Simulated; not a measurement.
Values are calculated unless marked as measured or tabulated.
Species: the silicon ion Si3+. Configuration: [He] 2s2 2p4 3s1 3d2 (not the ground configuration). Code: a radial shooting solver on a logarithmic mesh with Libxc functionals. Model: scalar-relativistic Kohn-Sham, r2SCAN, spin-unpolarised, spherical densities, finite nucleus; meta-GGA in the generalised Kohn-Sham scheme; Fermi nuclear charge, rms radius 3.1224 fm.

Radial electron density D(r) = 4 pi r^2 rho(r):

| r (bohr) | D(r) (e/bohr) |
|---|---|
| 0.01047 | 1.877 |
| 0.01181 | 2.295 |
| 0.01331 | 2.794 |
| 0.01501 | 3.383 |
| 0.01692 | 4.072 |
| 0.01908 | 4.867 |
| 0.02151 | 5.774 |
| 0.02426 | 6.791 |
| 0.02735 | 7.910 |
| 0.03083 | 9.113 |
| 0.03477 | 10.37 |
| 0.0392 | 11.64 |
| 0.0442 | 12.87 |
| 0.04983 | 13.99 |
| 0.05618 | 14.91 |
| 0.06284 | 15.52 |
| 0.07085 | 15.84 |
| 0.07989 | 15.76 |
| 0.09007 | 15.26 |
| 0.1016 | 14.37 |
| 0.1145 | 13.17 |
| 0.1291 | 11.80 |
| 0.1456 | 10.45 |
| 0.1641 | 9.333 |
| 0.1851 | 8.622 |
| 0.2086 | 8.434 |
| 0.2352 | 8.778 |
| 0.2652 | 9.541 |
| 0.2991 | 10.50 |
| 0.3372 | 11.37 |
| 0.3802 | 11.85 |
| 0.4252 | 11.76 |
| 0.4794 | 11.01 |
| 0.5406 | 9.645 |
| 0.6095 | 7.889 |
| 0.6872 | 6.041 |
| 0.7748 | 4.392 |
| 0.8736 | 3.152 |
| 0.985 | 2.390 |
| 1.111 | 2.037 |
| 1.252 | 1.936 |
| 1.412 | 1.915 |
| 1.592 | 1.843 |
| 1.795 | 1.662 |
| 2.024 | 1.380 |
| 2.282 | 1.047 |
| 2.572 | 0.7229 |
| 2.877 | 0.4680 |
| 3.244 | 0.2648 |
| 3.658 | 0.1329 |
| 4.124 | 0.05814 |
| 4.65 | 0.02173 |
| 5.243 | 0.006782 |
| 5.911 | 0.001724 |
| 6.665 | 0.0003474 |

D(r) has 2 maxima, at r = 0.0737, 0.396 bohr, and minima at 0.205 bohr, inside which lie 2.22 electrons.

Timing: the calculation behind this took 0.05 s of wall time on one thread (processor not recorded).
